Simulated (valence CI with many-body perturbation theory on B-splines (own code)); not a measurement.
# Ts112+: electric-dipole lines

Calculated by configuration interaction combined with many-body perturbation theory (CI+MBPT): three valence electrons over a frozen Dirac-Fock core [He], radial functions for each j: 11 s, 11 p, 9 d, 7 f, 5 g, 2 h, 1 i, with the one-electron correlation potential Σ1, the two-electron term Σ2, the three-electron term Σ3, Breit, model QED; selected CI, second order for the rest (own B-spline code, finite nucleus).

No measured spectrum was set against this ion. As an estimate, large intervals hold to a few tenths of a per cent, small ones and those within an open d or f shell to about a per cent. The start configuration was taken from a lighter ion of the sequence.

Lines 201 to 250 of 296 in falling wavelength, among levels below 3779.6 Ry, chosen from the strongest by gf and those to the six lowest levels. Wavelengths and rates use the calculated energies. Electric multipoles are in the length gauge, E1 and E2 with the static RPA response of the core. Weak lines are less certain than strong ones. Lines between different terms over intervals too small for the method are left out, as are lines whose strength nearly cancels. The highest levels of a list are the least certain.

Levels are named by their leading jj configuration (3d3/2^4 stands for four electrons in 3d with j = 3/2), which in mixed levels can hold well under half, so a name can repeat and another be missing. Letters in brackets count levels of one name in rising energy.

| λ vac (Å) | Upper | Lower | A (s⁻¹) | S (a.u.) with core polarisation | S without |
| --- | --- | --- | --- | --- | --- |
| 0.4721 | (2s 2p1/2 3d5/2) J=5/2 [b] | (2s 2p1/2 2p3/2) J=5/2 | 1.47e+15 | 4.59e-04 | 4.59e-04 |
| 0.4720 | (2s 2p1/2 3d5/2) J=3/2 | (2s 2p1/2 2p3/2) J=5/2 | 9.99e+13 | 2.07e-05 | 2.07e-05 |
| 0.4718 | (2s^2 3d5/2) J=5/2 | (2s^2 2p3/2) J=3/2 | 1.04e+16 | 3.25e-03 | 3.25e-03 |
| 0.4716 | (2s 2p1/2 3d5/2) J=5/2 [b] | (2s 2p1/2 2p3/2) J=3/2 [a] | 6.29e+14 | 1.95e-04 | 1.95e-04 |
| 0.4715 | (2s 2p1/2 3d5/2) J=3/2 | (2s 2p1/2 2p3/2) J=3/2 [a] | 7.07e+14 | 1.46e-04 | 1.46e-04 |
| 0.4604 | (2p1/2^2 3d5/2) J=5/2 | (2s^2 2p3/2) J=3/2 | 2.14e+13 | 6.18e-06 | 6.18e-06 |
| 0.3829 | (2s 2p1/2 4s) J=1/2 [a] | (2s 2p1/2 2p3/2) J=3/2 [b] | 1.17e+14 | 6.49e-06 | 6.49e-06 |
| 0.3825 | (2s 2p1/2 4s) J=3/2 | (2s 2p1/2 2p3/2) J=3/2 [b] | 1.42e+14 | 1.57e-05 | 1.57e-05 |
| 0.3823 | (2s 2p1/2 4s) J=1/2 [b] | (2s 2p1/2 2p3/2) J=3/2 [b] | 5.14e+14 | 2.84e-05 | 2.83e-05 |
| 0.3806 | (2s 2p1/2 4s) J=1/2 [a] | (2s 2p1/2 2p3/2) J=3/2 [a] | 8.05e+14 | 4.38e-05 | 4.38e-05 |
| 0.3805 | (2s 2p1/2 4s) J=3/2 | (2s 2p1/2 2p3/2) J=5/2 | 7.27e+14 | 7.91e-05 | 7.91e-05 |
| 0.3802 | (2s^2 4s) J=1/2 | (2s^2 2p3/2) J=3/2 | 9.56e+14 | 5.19e-05 | 5.18e-05 |
| 0.3802 | (2s 2p1/2 4s) J=3/2 | (2s 2p1/2 2p3/2) J=3/2 [a] | 6.53e+13 | 7.09e-06 | 7.08e-06 |
| 0.3621 | (2s 2p1/2 4d3/2) J=3/2 [a] | (2s 2p1/2 2p3/2) J=3/2 [b] | 1.85e+14 | 1.73e-05 | 1.73e-05 |
| 0.3617 | (2s 2p1/2 4d3/2) J=5/2 | (2s 2p1/2 2p3/2) J=3/2 [b] | 4.42e+13 | 6.19e-06 | 6.19e-06 |
| 0.3617 | (2s 2p1/2 4d3/2) J=3/2 [b] | (2s 2p1/2 2p3/2) J=3/2 [b] | 1.45e+14 | 1.36e-05 | 1.36e-05 |
| 0.3616 | (2s 2p1/2 4d3/2) J=1/2 | (2s 2p1/2 2p3/2) J=3/2 [b] | 1.52e+14 | 7.11e-06 | 7.12e-06 |
| 0.3600 | (2s 2p1/2 4d3/2) J=3/2 [a] | (2s 2p1/2 2p3/2) J=3/2 [a] | 3.18e+14 | 2.93e-05 | 2.93e-05 |
| 0.3600 | (2s 2p1/2 4d3/2) J=5/2 | (2s 2p1/2 2p3/2) J=5/2 | 4.51e+14 | 6.23e-05 | 6.23e-05 |
| 0.3599 | (2s 2p1/2 4d3/2) J=3/2 [b] | (2s 2p1/2 2p3/2) J=5/2 | 1.24e+14 | 1.15e-05 | 1.15e-05 |
| 0.3597 | (2s 2p1/2 4d3/2) J=5/2 | (2s 2p1/2 2p3/2) J=3/2 [a] | 2.70e+13 | 3.72e-06 | 3.72e-06 |
| 0.3596 | (2s^2 4d3/2) J=3/2 | (2s^2 2p3/2) J=3/2 | 5.22e+14 | 4.79e-05 | 4.79e-05 |
| 0.3596 | (2s 2p1/2 4d3/2) J=3/2 [b] | (2s 2p1/2 2p3/2) J=3/2 [a] | 1.42e+14 | 1.31e-05 | 1.31e-05 |
| 0.3596 | (2s 2p1/2 4d3/2) J=1/2 | (2s 2p1/2 2p3/2) J=3/2 [a] | 7.18e+13 | 3.30e-06 | 3.30e-06 |
| 0.3583 | (2s 2p1/2 4d5/2) J=5/2 [a] | (2s 2p1/2 2p3/2) J=3/2 [b] | 6.57e+14 | 8.95e-05 | 8.96e-05 |
| 0.3580 | (2s 2p1/2 4d5/2) J=3/2 | (2s 2p1/2 2p3/2) J=1/2 | 2.48e+15 | 2.25e-04 | 2.25e-04 |
| 0.3579 | (2s 2p1/2 4d5/2) J=5/2 [b] | (2s 2p1/2 2p3/2) J=3/2 [b] | 2.37e+15 | 3.22e-04 | 3.22e-04 |
| 0.3579 | (2s 2p1/2 4d5/2) J=3/2 | (2s 2p1/2 2p3/2) J=3/2 [b] | 5.69e+14 | 5.15e-05 | 5.15e-05 |
| 0.3578 | (2p1/2^2 4d5/2) J=5/2 | (2p1/2^2 2p3/2) J=3/2 | 3.39e+15 | 4.61e-04 | 4.61e-04 |
| 0.3563 | (2s 2p1/2 4d5/2) J=5/2 [a] | (2s 2p1/2 2p3/2) J=3/2 [a] | 2.78e+15 | 3.72e-04 | 3.72e-04 |
| 0.3562 | (2s 2p1/2 4d5/2) J=7/2 | (2s 2p1/2 2p3/2) J=5/2 | 3.44e+15 | 6.14e-04 | 6.14e-04 |
| 0.3562 | (2s 2p1/2 4d5/2) J=5/2 [b] | (2s 2p1/2 2p3/2) J=5/2 | 5.29e+14 | 7.07e-05 | 7.08e-05 |
| 0.3561 | (2s 2p1/2 4d5/2) J=3/2 | (2s 2p1/2 2p3/2) J=5/2 | 3.43e+13 | 3.06e-06 | 3.06e-06 |
| 0.3559 | (2s^2 4d5/2) J=5/2 | (2s^2 2p3/2) J=3/2 | 3.45e+15 | 4.61e-04 | 4.61e-04 |
| 0.3559 | (2s 2p1/2 4d5/2) J=5/2 [b] | (2s 2p1/2 2p3/2) J=3/2 [a] | 5.25e+14 | 7.01e-05 | 7.01e-05 |
| 0.3559 | (2s 2p1/2 4d5/2) J=3/2 | (2s 2p1/2 2p3/2) J=3/2 [a] | 2.25e+14 | 2.00e-05 | 2.00e-05 |
| 0.3511 | (2s^2 3p1/2) J=1/2 | (2s 2p1/2^2) J=1/2 | 9.51e+13 | 4.06e-06 | 4.07e-06 |
| 0.3503 | (2s 2p1/2 3s) J=1/2 [a] | (2s 2p1/2^2) J=1/2 | 2.93e+14 | 1.24e-05 | 1.24e-05 |
| 0.3501 | (2s 2p1/2 3s) J=3/2 | (2s 2p1/2^2) J=1/2 | 4.80e+14 | 4.06e-05 | 4.05e-05 |
| 0.3491 | (2s 2p1/2 3s) J=1/2 [b] | (2s 2p1/2^2) J=1/2 | 2.32e+14 | 9.74e-06 | 9.72e-06 |
| 0.3487 | (2s 2p3/2 3s) J=3/2 [a] | (2s 2p1/2 2p3/2) J=3/2 [b] | 4.47e+13 | 3.74e-06 | 3.73e-06 |
| 0.3480 | (2s^2 3s) J=1/2 | (2s^2 2p1/2) J=1/2 | 4.27e+14 | 1.78e-05 | 1.77e-05 |
| 0.3477 | (2s 2p3/2 3s) J=5/2 | (2s 2p1/2 2p3/2) J=5/2 | 3.86e+14 | 4.80e-05 | 4.79e-05 |
| 0.3475 | (2s 2p3/2 3s) J=5/2 | (2s 2p1/2 2p3/2) J=3/2 [a] | 3.22e+14 | 4.00e-05 | 3.99e-05 |
| 0.3474 | (2s 2p3/2 3s) J=1/2 | (2s 2p1/2 2p3/2) J=3/2 [b] | 6.64e+14 | 2.75e-05 | 2.74e-05 |
| 0.3471 | (2s 2p3/2 3s) J=3/2 [b] | (2s 2p1/2 2p3/2) J=3/2 [b] | 1.84e+14 | 1.52e-05 | 1.51e-05 |
| 0.3471 | (2s 2p3/2 3s) J=3/2 [a] | (2s 2p1/2 2p3/2) J=5/2 | 3.78e+14 | 3.12e-05 | 3.11e-05 |
| 0.3468 | (2s 2p3/2 3s) J=3/2 [a] | (2s 2p1/2 2p3/2) J=3/2 [a] | 6.92e+13 | 5.70e-06 | 5.68e-06 |
| 0.3453 | (2s 2p1/2 3p1/2) J=1/2 [a] | (2s^2 2p1/2) J=1/2 | 1.83e+15 | 7.43e-05 | 7.43e-05 |
| 0.3453 | (2p1/2 2p3/2 3p1/2) J=3/2 [a] | (2s 2p1/2 2p3/2) J=1/2 | 2.17e+15 | 1.76e-04 | 1.76e-04 |

Run time: the calculation behind this took 2.1 min of wall time on one thread of Arm Neoverse V1. The host was shared, so the time is rough.
